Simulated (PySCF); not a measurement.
An unknown gives this computed stick spectrum. Level of theory: TDDFT B3LYP/def2-SVPD, vertical, gas phase, core orbitals frozen in the response (PySCF 2.14.0, density-fitted response routines). Geometries: GFN2-xTB, one conformer each.

```json
{"state": "S1", "E (eV)": "4.32", "λ (nm)": "286.9", "f": "0.016"}
{"state": "S2", "E (eV)": "5.54", "λ (nm)": "223.8", "f": "0.094"}
{"state": "S3", "E (eV)": "5.62", "λ (nm)": "220.7", "f": "0.014"}
{"state": "S4", "E (eV)": "6.14", "λ (nm)": "202.0", "f": "0.0053"}
{"state": "S5", "E (eV)": "6.23", "λ (nm)": "199.1", "f": "0.0004"}
{"state": "S6", "E (eV)": "6.41", "λ (nm)": "193.5", "f": "0.027"}
{"state": "S7", "E (eV)": "6.50", "λ (nm)": "190.6", "f": "0.068"}
{"state": "S8", "E (eV)": "6.55", "λ (nm)": "189.2", "f": "0.038"}
```

Question: Which structure fits?
A. `F[C@@H]1C=NCCC1`
B. `N(/[H])=C/C#C/C=N/C`
C. `C=NC(=C)[Si@H](N)F`
D. `F[C@@H]1C[SiH2][Si@@](F)(P)C1`

Answer: C. Its S1 lies at 4.32 eV; the nearest of the others has S1 at 4.64 eV. S1 is HOMO→LUMO (83%), HOMO→LUMO+1 (14%). Löwdin shares by element: HOMO carbon 50%, nitrogen 35% or more; LUMO carbon 53%, nitrogen 26% or more (atoms not listed hold the other 22%). At the same level the other candidates give, for their lowest levels:
- `F[C@@H]1C=NCCC1`: 4.64 eV (f 0.002); 6.30 eV (f 0.006); 6.89 eV (f 0.007); 7.07 eV (f 0.122); 7.23 eV (f 0.007); T1 3.91 eV; HOMO -6.83, LUMO -0.70 eV
- `F[C@@H]1C[SiH2][Si@@](F)(P)C1`: 5.49 eV (f 0.070); 6.05 eV (f 0.016); 6.23 eV (f 0.101); 6.38 eV (f 0.010); 6.49 eV (f 0.307); T1 4.79 eV; HOMO -7.20, LUMO -0.87 eV
- `[H]/N=C\C#C/C=N/C`: 3.97 eV (f 0.001); 4.06 eV (f 0.006); 4.64 eV (f 0.003); 4.79 eV (f 0.351); 5.81 eV (f 0.033); T1 3.13 eV; HOMO -7.53, LUMO -2.41 eV

Shape of the structure used: `[CH2:1]=[N:2][C:3](=[CH2:4])[Si@H:5]([NH2:6])[F:7]`: C1–N2–C3–C4 -69°, N2–C3–Si5–N6 25°, H–N6–Si5–C3 -169°, H–N6–Si5–C3 45°.
Triplets come from the Tamm–Dancoff approximation.

Time and hardware: 4 timed runs behind this (TDDFT B3LYP/def2-SVPD; inputs of 13 to 17 atoms) needed 28 to 70 s of wall time each, on one thread of Arm Neoverse N1 or Arm Neoverse V1. The hosts were shared with other jobs, which can slow a run.
